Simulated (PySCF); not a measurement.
C5H6O, SMILES C=C[C@H]1C=CO1. The structure is a stationary point at ωB97X-D3(BJ)/def2-SVP. The structure was generated by enumeration; whether it is a known compound was not checked. Other conformers were not sampled.

Computed with ωB97X-D3(BJ)/def2-SVP in PySCF.

Harmonic wavenumbers (cm⁻¹): 121, 226, 268, 463, 604, 674, 717, 920, 929, 944, 952, 982, 1016, 1039, 1071, 1107, 1184, 1204, 1302, 1330, 1368, 1435, 1675, 1767, 3105, 3175, 3193, 3251, 3285, 3321. Rotational constants (GHz): 8.478, 3.037, 2.609; symmetry number 1.

Problem. Work out the zero-point energy and the ideal-gas rigid-rotor harmonic-oscillator thermochemistry at 298.15 K and 1 atm.

Solution. ZPE = ½ Σ hcν = ½ × 42627 cm⁻¹ = 254.97 kJ/mol. H − E(el) = 272.07 kJ/mol. Entropy in J/(mol K): translation 163.72, rotation 108.67, vibration 39.71, total 312.10. G − E(el) = 179.02 kJ/mol. Cp = 91.67 J/(mol K). Modes under 150 cm⁻¹ make the vibrational entropy uncertain.
